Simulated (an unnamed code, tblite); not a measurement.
Cost and result up the ladder for [Ni(CN)4]2- (NiC₄N₄²⁻) (9 atoms). The state is a singlet with charge -2. Geometry: PBE-D4/def2-SVPD.

```
atom    x (Å)    y (Å)    z (Å)
 Ni1   0.0002  -0.0001   0.0001
  C2   0.9510   1.5565   0.4360
  N3   1.5519   2.5375   0.7114
  C4   0.6785   0.0748  -1.7468
  N5   1.1049   0.1229  -2.8491
  C6  -0.9482  -1.5584  -0.4351
  N7  -1.5457  -2.5419  -0.7091
  C8  -0.6809  -0.0730   1.7459
  N9  -1.1116  -0.1182   2.8467
```

The unnamed code on 4 threads of Arm Neoverse V2 on a shared host; xTB runs through tblite. Times are rough, summed over both states, and most runs start from the orbitals of an earlier one. PBE0-D4/def2-TZVPD serves as the yardstick here, not as an exact answer. The other state is a triplet at its own geometry.

The xTB rows come from tblite. LC-ωPBE has ω = 0.4 bohr⁻¹. B3LYP takes the VWN-RPA correlation. A multiply charged anion in the gas phase is held together partly by the finite basis. At PBE0-D4/def2-TZVPD a singlet of charge -2 lies 0.70 eV below the triplet, each at its own geometry.

Run but left out: HF/STO-3G, B2PLYP/def2-TZVPD (singlet: restricted singlet, unstable in another Hartree–Fock run and untested here); HF/def2-TZVPD, MP2/def2-TZVPD (singlet: restricted singlet, unstable towards broken spin symmetry).

xTB has no spin-polarisation term.

```
                           level  functions  wall time  triplet − singlet (eV)  difference from PBE0-D4/def2-TZVPD (eV)                                               remarks
                         GFN2-xTB         41          –                    1.69                                     0.99                                                     –
                         GFN1-xTB         41          –                    1.51                                     0.81                                                     –
          LDA (SPW92)/def2-TZVPD        344      8.8 s                    1.81                                     1.11  HOMO above zero (singlet), HOMO above zero (triplet)
 PBE-D4/def2-TZVPD (with forces)        344       18 s                    1.33                                     0.63  HOMO above zero (singlet), HOMO above zero (triplet)
            revPBE-D4/def2-TZVPD        344       18 s                    1.26                                     0.56  HOMO above zero (singlet), HOMO above zero (triplet)
            r2SCAN-D4/def2-TZVPD        344       37 s                    0.91                                     0.21  HOMO above zero (singlet), HOMO above zero (triplet)
              LC-ωPBE/def2-TZVPD        344       44 s                    0.91                                     0.22                                                     –
             B3LYP-D4/def2-TZVPD        344       44 s                    0.79                                     0.09  HOMO above zero (singlet), HOMO above zero (triplet)
PBE0-D4/def2-TZVPD (with forces)        344       52 s                    0.70                                     0.00  HOMO above zero (singlet), HOMO above zero (triplet)
```
